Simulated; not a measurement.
Problem. Coulomb parameter of the 5f shell of neutral berkelium in the model configuration [Rn] 5f7.5 7s2 7p1.5, as a second difference U = [E(n + 0.5) + E(n - 0.5) - 2 E(n)] / (0.5)^2 with all orbitals relaxed. "Bare": the charge of the atom changes with n. "Screened": the 7p shell takes up the change at fixed total charge, which measures U(5f,5f) + U(7p,7p) - 2 U(5f,7p). All-electron calculation, scalar-relativistic Kohn-Sham, SCAN, spin-unpolarised, spherical densities, finite nucleus; meta-GGA in the generalised Kohn-Sham scheme; Fermi nuclear charge, rms radius 5.82 fm (estimated from 0.836 A^(1/3) + 0.57 fm). Program: a radial shooting solver on a logarithmic mesh with Libxc functionals. Estimate both.

Solution. U(bare) = 11.792 eV, U(screened by 7p) = 6.201 eV, against the Slater integral F0(5f,5f) = 21.559 eV with frozen orbitals. The step up makes a negative ion, whose loosely bound charge lowers the bare value.

Cost: 5 timed runs behind this needed 0.16 to 0.27 s of wall time each (median 0.21 s), on one thread (processor not recorded).
